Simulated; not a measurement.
All-electron atom: La1.5+ in [Xe] 5d(up 0.5, down 0.5) 6s(up 0.25, down 0.25) (fractional occupations, a model configuration).

All-electron calculation, scalar-relativistic Kohn-Sham, SCAN, spin-polarised, spherical densities, finite nucleus; meta-GGA in the generalised Kohn-Sham scheme; Fermi nuclear charge, rms radius 4.855 fm. Program: a radial shooting solver on a logarithmic mesh with Libxc functionals.

Energy parts (Ry):
| part | energy |
|---|---|
| total | -16988.1291 |
| kinetic | 17969.0987 |
| electron-nucleus | -41069.9852 |
| Hartree | 6520.7190 |
| exchange-correlation | -407.9616 |

Orbitals (lengths in bohr, moments of r in powers of bohr):
1s: occ. 2; eigenvalue (Ry) -2853.369; <r> 0.02507
2s: occ. 2; eigenvalue (Ry) -456.2439; <r> 0.1074
2p: occ. 6; eigenvalue (Ry) -408.6948; <r> 0.09425
3s: occ. 2; eigenvalue (Ry) -98.72433; <r> 0.2846
3p: occ. 6; eigenvalue (Ry) -83.41935; <r> 0.2828
3d: occ. 10; eigenvalue (Ry) -61.48659; <r> 0.2600
4s: occ. 2; eigenvalue (Ry) -20.69593; <r> 0.6543
4p: occ. 6; eigenvalue (Ry) -15.68889; <r> 0.6931
4d: occ. 10; eigenvalue (Ry) -8.43335; <r> 0.7682
5s: occ. 2; eigenvalue (Ry) -3.61540; <r> 1.562
5p: occ. 6; eigenvalue (Ry) -2.36242; <r> 1.795
5d: occ. 1; eigenvalue (Ry) -0.82630; <r> 2.680
6s: occ. 0.5; eigenvalue (Ry) -0.77272; <r> 3.973

The highest occupied level is 6s at -10.513 eV. The density falls to 0.001 e/bohr^3 at r = 4.41 bohr. The electron density at the nucleus is 3.646e+05 e/bohr^3 (large components only). Summed over all electrons, <r^2> = 57.21 bohr^2, which gives a Langevin (diamagnetic) susceptibility term of -45.3 x 10^-6 cm^3/mol.

Cost: the calculation behind this took 0.25 s on one thread (processor not recorded).
